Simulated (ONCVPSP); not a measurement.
**BLYP ONCV dataset for Br, scalar-relativistic all-electron reference.**

Input for ONCVPSP 4.0.1:

```
# ATOM AND REFERENCE CONFIGURATION
# atsym  z   nc   nv     iexc    psfile
  Br 35.00    5    3  -106131      upf
#
#   n    l    f
    1    0    2.00
    2    0    2.00
    2    1    6.00
    3    0    2.00
    3    1    6.00
    3    2   10.00
    4    0    2.00
    4    1    3.00
#
# PSEUDOPOTENTIAL AND OPTIMIZATION
# lmax
    2
#
#   l,   rc,      ep,       ncon, nbas, qcut
    0    1.35    0.00    3    6    6.00
    1    1.60    0.00    4    9    5.10
    2    0.75    0.00    5    9   21.20
#
# LOCAL POTENTIAL
# lloc, lpopt,  rc(5),   dvloc0
    4    3    0.60    0.00
#
# VANDERBILT-KLEINMAN-BYLANDER PROJECTORs
# l, nproj, debl
    0    3    2.50
    1    1    0.60
    2    2    2.80
#
# MODEL CORE CHARGE
# icmod, fcfact, rcfact
    3    5.75    1.65
#
# LOG DERIVATIVE ANALYSIS
# epsh1, epsh2, depsh
   -5.00    5.00    0.04
#
# OUTPUT GRID
# rlmax, drl
    6.00    0.01
#
# TEST CONFIGURATIONS
# ncnf
    4
# nvcnf
#   n    l    f
    3
    3    2   10.00
    4    0    2.00
    4    1    5.00
#
    3
    3    2   10.00
    4    0    2.00
    4    1    4.00
#
    3
    3    2   10.00
    4    0    2.00
    4    1    2.00
#
    3
    3    2   10.00
    4    0    2.00
    4    1    4.50
#
```

Command:

```bash
oncvpsp.x < Br.dat > Br.out
```

Output (shortened: citation, most of the input echo, consistency checks and plot data are left out):

```
ONCVPSP  (Optimized Norm-Conservinng Vanderbilt PSeudopotential)
scalar-relativistic version 4.0.1

#   n    l    f        energy (Ha)
    1    0    2.00    -4.9044837E+02
    2    0    2.00    -6.4592858E+01
    2    1    6.00    -5.7087062E+01
    3    0    2.00    -9.6214642E+00
    3    1    6.00    -7.2521328E+00
    3    2   10.00    -3.3310035E+00
    4    0    2.00    -1.5337455E+00
    4    1    3.00    -1.0325320E+00

Reference configufation results
  iterations    23
  all-electron total energy (Ha)   -2.60556335D+03

Begin loop to  construct optimized pseudo wave functions
and semi-local pseudopoentials for all angular momenta

   Wellstate for l =  0  n =  6
     eigenvalue =   0.9663
     asymptotic potential =   1.4663
     half-point radius =  3.4470

   Wellstate for l =  0  n =  7
     eigenvalue =   3.4663
     asymptotic potential =   3.9663
     half-point radius =  3.1303

Calculating optimized projector #   1

 for l=   0

    Fraction of norm inside rc  0.359162
    Optimizing pswf for qcut=   5.99 a_B^-1,  ecut=  17.93 Ha
    Residual kinetic energy error=  4.50D-05 Ha
 ERROR pspot:  first pseudo wave function has node,          program will stop
 ERROR pspot: try changing psp parameters for this l
```

The run stopped because the optimised pseudo-wave of the first projector has a node, so the radial equation cannot be inverted for a potential.

The run took about 0.37 s on one core of a shared server CPU.
